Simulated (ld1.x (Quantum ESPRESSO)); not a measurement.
Pseudopotential generation for Tb: RRKJ, PBE, scalar-relativistic.

The input file (ld1.x (Quantum ESPRESSO) 7.5):

```
&input
   title='Tb', zed=65., rel=1, dft='PBE', iswitch=3,
   config='[Xe] 4f8 5d1 6s2 6p0',
   nld=4, rlderiv=3.75, eminld=-3.0, emaxld=5.0, deld=0.02
 /
 &inputp
   pseudotype=2, tm=.false., rho0=0.01, lloc=-2, rcloc=2.50,
   nlcc=.true., rcore=0.65,
   file_pseudopw='Tb.UPF', file_wfcaegen='ae.wfc', file_wfcncgen='nc.wfc', file_beta='beta', file_chi='chi'
 /
4
6S  1  0   2.00   0.00  3.45  3.45  0.0
6P  2  1   0.00   0.00  2.95  2.95  0.0
5D  3  2   1.00   0.00  2.15  2.15  0.0
4F  4  3   8.00   0.00  1.10  1.10  0.0
 &test
   configts(1)='4f8 5d1 6s2 6p0'
 /
```

Command:

```bash
ld1.x < Tb.in > Tb.out
```

The program printed (shortened: banner, matrices, multipoles, cross overlaps and the repeated all-electron block are left out):

```
[... start of the log left out ...]
     s(5S/5S) =  1.000000  <r> =   1.3068  <r2> =    1.9213  r(max) =   1.1772
     s(5P/5P) =  1.000000  <r> =   1.5341  <r2> =    2.6766  r(max) =   1.3339
     s(4D/4D) =  1.000000  <r> =   0.6214  <r2> =    0.4479  r(max) =   0.5491
     s(4F/4F) =  1.000000  <r> =   0.8408  <r2> =    0.9337  r(max) =   0.5491
     s(5D/5D) =  1.000000  <r> =   2.8486  <r2> =   10.1273  r(max) =   1.9408
     s(6S/6S) =  1.000000  <r> =   3.9380  <r2> =   17.6463  r(max) =   3.3222
     s(6P/6P) =  1.000000  <r> =   5.6020  <r2> =   36.3090  r(max) =   4.5408

     ------------------------ End of All-electron run ------------------------

     --------------------- Generating NC pseudopotential ---------------------

      Generating local potential from pseudized AE potential:
      Matching radius rcloc =   2.5000
      Enforcing V''(0)=0 (lloc=-2)

      Local pseudo, rcloc= 2.523 Estimated cut-off energy=     5.14 Ry

      Computing core charge for nlcc:

       r > 0.65 : true rho core
       r < 0.65 : rho core = a sin(br)/r    a=  78.14  b=   3.79

      Integrated core pseudo-charge :  27.92
     Message from routine compute phi:
     negative determinant

      ld=  -0.052870 f2ae  0.184822 faenor  0.416956
           0        1264        1263   99.545291355959691

 %%%%%%%%%%%%%%%%%%%%%%%%%%%%%%%%%%%%%%%%%%%%%%%%%%%%%%%%%%%%%%%%%%%%%%%%%%%%%%
     Error in routine compute_chi (1):
     n is too large
 %%%%%%%%%%%%%%%%%%%%%%%%%%%%%%%%%%%%%%%%%%%%%%%%%%%%%%%%%%%%%%%%%%%%%%%%%%%%%%

     stopping ...
```

The run stopped because the Bessel-function wave could not be built (negative determinant in compute_phi), and the routine for χ then failed on it.

The run took about 0.17 s on one core of a shared server CPU.
